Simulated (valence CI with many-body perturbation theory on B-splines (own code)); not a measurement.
## Hyperfine factors and g values of Lr⁶³⁺

Calculated by configuration interaction combined with many-body perturbation theory (CI+MBPT): four valence electrons over a frozen Dirac-Fock core [Kr], radial functions for each j: 7 s, 7 p, 8 d, 6 f, 4 g, 1 h, with the one-electron correlation potential Σ1, the two-electron term Σ2, the three-electron term Σ3, Breit, model QED; selected CI, second order for the rest, scaled by the run's own slope (own B-spline code, finite nucleus).

The last digits are not significant, and no measured levels were compared; by estimate large intervals hold to a few tenths of a per cent, small ones and those within an open d or f shell to about a per cent. Excitations out of the core, of the other parity, are not computed and may begin above about 221 eV (a cautious bound); beyond it only levels of the ground parity were kept, without lifetimes.

A/g_I is the dipole constant over the nuclear g factor μ/I (μ in nuclear magnetons, uniformly magnetised nucleus), B/Q the quadrupole constant per barn. Both hold the static response of the core; the bare values leave it out. Large factors of s and p1/2 electrons are usually good to 5 to 10 %; those of open d and f shells near neutrality can be off by tens of per cent, and small factors of p3/2, d and f electrons come from cancelling terms and can be off by a factor of two or in sign, in half-filled shells by more. B is blank for J = 1/2, where it vanishes, and for nearly pure S terms. Energies count from the lowest level. Levels with J = 0 are left out.

Levels are named by their leading jj configuration (3d3/2^4 stands for four electrons in 3d with j = 3/2), which in mixed levels can hold well under half, so a name can repeat and another be missing. Letters in brackets count levels of one name in rising energy.

| Level | E (× 10³ cm⁻¹) | g | A/g_I (MHz) | A/g_I bare | B/Q (MHz/b) | B/Q bare |
| --- | --- | --- | --- | --- | --- | --- |
| (4d3/2^3 4d5/2) J=1 | 791.40 | 1.491 | -15400 | -11400 | 17100 | 16300 |
| (4d3/2^3 4d5/2) J=4 | 854.79 | 1.047 | 63700 | 64200 | -1660 | -2700 |
| (4d3/2^3 4d5/2) J=2 | 874.10 | 1.165 | 42900 | 44300 | 80000 | 77400 |
| (4d3/2^3 4d5/2) J=3 | 888.15 | 1.085 | 57600 | 58400 | 62900 | 60500 |
| (4d3/2^2 4d5/2^2) J=2 [a] | 1623.5 | 1.352 | 5530 | 8270 | 33600 | 32500 |
| (4d3/2^2 4d5/2^2) J=4 [a] | 1645.5 | 1.128 | 49700 | 50800 | -32800 | -32400 |
| (4d3/2^2 4d5/2^2) J=3 [a] | 1653.1 | 1.195 | 36400 | 38000 | 12000 | 11500 |
| (4d3/2^2 4d5/2^2) J=5 | 1672.7 | 1.081 | 56400 | 57100 | 53100 | 51000 |
| (4d3/2^2 4d5/2^2) J=6 | 1690.6 | 1.061 | 60900 | 61500 | 69000 | 66200 |
| (4d3/2^2 4d5/2^2) J=1 | 1699.9 | 1.016 | 71400 | 71700 | 13900 | 13300 |
| (4d3/2^2 4d5/2^2) J=3 [b] | 1710.0 | 1.033 | 67400 | 67800 | 9330 | 8980 |
| (4d3/2^2 4d5/2^2) J=4 [b] | 1719.1 | 1.031 | 65300 | 65600 | -8750 | -8020 |
| (4d3/2^2 4d5/2^2) J=2 [b] | 1726.6 | 1.061 | 60600 | 61200 | 38000 | 36700 |
| (4d3/2^2 4d5/2^2) J=2 [c] | 1789.3 | 0.951 | 82100 | 81800 | -12100 | -11900 |
| (4d3/2^2 4d5/2^2) J=4 [c] | 1814.3 | 1.165 | 42800 | 44200 | 101000 | 97800 |
| (4d3/2^2 4d5/2^2) J=2 [d] | 1882.6 | 1.073 | 60300 | 61000 | -51700 | -49700 |
| (4d3/2 4d5/2^3) J=4 [a] | 2481.2 | 1.183 | 38200 | 39600 | -69700 | -67600 |
| (4d3/2 4d5/2^3) J=3 [a] | 2485.3 | 1.240 | 25200 | 27100 | 10200 | 10200 |
| (4d3/2 4d5/2^3) J=1 [a] | 2510.9 | 1.086 | 49400 | 50000 | 23600 | 22400 |
| (4d3/2 4d5/2^3) J=5 | 2522.6 | 1.132 | 48100 | 49200 | -43500 | -42300 |
| (4d3/2 4d5/2^3) J=6 | 2526.5 | 1.085 | 55400 | 56100 | 87500 | 85000 |
| (4d3/2 4d5/2^3) J=2 [a] | 2560.4 | 1.046 | 64800 | 65200 | 48800 | 46600 |
| (4d3/2 4d5/2^3) J=3 [b] | 2570.4 | 1.081 | 56600 | 57300 | 12500 | 12700 |
| (4d3/2 4d5/2^3) J=1 [b] | 2642.4 | 1.368 | 9370 | 12400 | -46800 | -44900 |
| (4d3/2 4d5/2^3) J=3 [c] | 2645.0 | 1.054 | 61500 | 62000 | 85700 | 82300 |
| (4d3/2 4d5/2^3) J=4 [b] | 2647.3 | 1.050 | 62000 | 62400 | 83600 | 81200 |
| (4d3/2 4d5/2^3) J=2 [b] | 2660.8 | 1.115 | 51200 | 52100 | -114000 | -110000 |
| (4d5/2^4) J=4 | 3370.2 | 1.175 | 38200 | 39600 | -70500 | -67600 |
| (4d5/2^4) J=2 | 3414.5 | 1.157 | 39000 | 40100 | 52300 | 50200 |

The run behind this needed 45 s (wall time) on one thread of Intel Xeon at 2.3 GHz. The host was shared with other jobs, which can slow a run.
